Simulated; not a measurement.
A set of 12 reactions (substitution), with CCSD(T)/CBS values in kJ/mol:

```json
{"reaction": "`CC(=N)F` + `C=N` → `C=NC(C)=N` + H–F", "ΔE": "-22.7"}
{"reaction": "`CB[SiH2]SC` + `[SiH3][AsH2]` → `C[AsH][SiH3]` + `CB[SiH2]S`", "ΔE": "-20.9"}
{"reaction": "`[SiH3]C[SiH2]Br` + HBr → `BrC[SiH2]Br` + SiH₄", "ΔE": "63.6"}
{"reaction": "`OCC(O)(F)F` + CH₃NH₂ → `CNCO` + `OC(F)F`", "ΔE": "22.6"}
{"reaction": "`C[CH](C)[In]([OH])[SH]` + `[NH2][Zr]([F])([F])[F]` → `CC(C)[NH][Zr]([F])([F])[F]` + `[OH][InH][SH]`", "ΔE": "26.2"}
{"reaction": "`CC=C(O)O` + CH₃OH → `COC=C(O)O` + CH₄", "ΔE": "24.6"}
{"reaction": "`FC(Cl)Br` + HCl → `FC(Cl)Cl` + HBr", "ΔE": "2.0"}
{"reaction": "`CCCCS` + `[SH][GaH2]` → `C[S][GaH2]` + `CCCS`", "ΔE": "18.0"}
{"reaction": "`BC[SiH3]` + HI → `[SiH3]CI` + BH₃", "ΔE": "67.7"}
{"reaction": "`C=C=C(C)F` + `[SH][Sn][Cl]` → `C[S][Sn][Cl]` + `C=C=CF`", "ΔE": "35.9"}
{"reaction": "`BC[SiH2]CC` + HBr → `BCBr` + `CC[SiH3]`", "ΔE": "58.8"}
{"reaction": "`C/N=C\\Br` + `NO` → `CON` + `N=CBr`", "ΔE": "38.3"}
```

Gas-phase electronic energies from the program, PBE0-D4/def2-TZVP geometries. CCSD(T)/CBS adds triple-zeta CCSD(T) − MP2 to the extrapolated MP2 energy (def2 sets, frozen cores). This one scheme is used for every species. Functionals use def2-TZVPP. B3LYP here is the variant with VWN-RPA as its local correlation; programs differ in this. Elements past krypton have def2 core potentials. For As, Br, Ga, I, In, Sn, Zr outer-core shells are correlated without core-valence functions, which leaves a few kJ/mol of doubt a bond. Scalar relativity is left out up to krypton. One conformer a species, not always the lowest.

Task: Give the mean, mean absolute and largest difference (level minus CCSD(T)/CBS, kJ/mol) for: PBE-D4, r2SCAN-D4, B3LYP-D4, ωB97X-V, B2PLYP, PBE, r2SCAN, B3LYP, HF/def2-TZVPP, CCSD/def2-TZVPP, HF/def2-QZVPP, MP2/def2-QZVPP, MP2/CBS(def2), CCSD/CBS(def2). (Best estimate.)

Result: the program gave:
| level | mean | mean absolute | largest |
| --- | --- | --- | --- |
| PBE-D4 | -0.3 | 5.1 | 14.5 |
| r2SCAN-D4 | 1.6 | 4.6 | 15.7 |
| B3LYP-D4 | -0.9 | 3.9 | 9.4 |
| ωB97X-V | 0.2 | 5.2 | 14.9 |
| B2PLYP | -0.4 | 3.4 | 10.7 |
| PBE | 0.2 | 5.7 | 16.3 |
| r2SCAN | 1.6 | 4.7 | 15.9 |
| B3LYP | 0.0 | 5.5 | 18.5 |
| HF/def2-TZVPP | -0.2 | 7.8 | 25.9 |
| CCSD/def2-TZVPP | 0.4 | 3.8 | 7.8 |
| HF/def2-QZVPP | -0.1 | 7.9 | 25.8 |
| MP2/def2-QZVPP | -0.1 | 2.6 | -9.0 |
| MP2/CBS(def2) | 0.0 | 3.3 | -10.9 |
| CCSD/CBS(def2) | 0.8 | 1.5 | 3.4 |

The largest T1 diagnostic in the set is 0.017, for `[NH2][Zr]([F])([F])[F]` (customary mark 0.02).

CCSD(T)/CBS is a level of theory with its own doubt, and the functionals carry their triple-zeta basis error, so these figures describe this set and don't rank the functionals.

Wall times of runs on species here (2 to 16 atoms): PBE-D4/def2-TZVPP single point (46 runs), 0.2 to 12 s each on 2 to 4 threads, plus one NVIDIA H100 GPU for 2 of the runs; B3LYP-D4/def2-TZVPP single point (46 runs), 0.25 to 12 s each on 2 to 4 threads, plus one NVIDIA H100 GPU for 2 of the runs; wB97X-V/def2-TZVPP single point (46 runs), 0.4 to 16 s each on 2 to 4 threads, plus one NVIDIA H100 GPU for 2 of the runs; CCSD(T)/def2-QZVPP single point (15 runs), 0.75 to 87 s each on 2 threads, plus one NVIDIA H100 GPU for 6 of the runs; PBE0-D4/def2-TZVP relaxation (46 runs), 0.65 to 83 s each on 2 to 4 threads, plus one NVIDIA H100 GPU for 2 of the runs; PBE0-D4/def2-TZVP vibrational analysis (33 runs), 1.2 s to 4.7 min each on 2 to 4 threads. They ran on various AMD EPYC, Arm Neoverse and Intel Xeon processors (where recorded). Some hosts and some GPUs were shared, and the program was a development build.
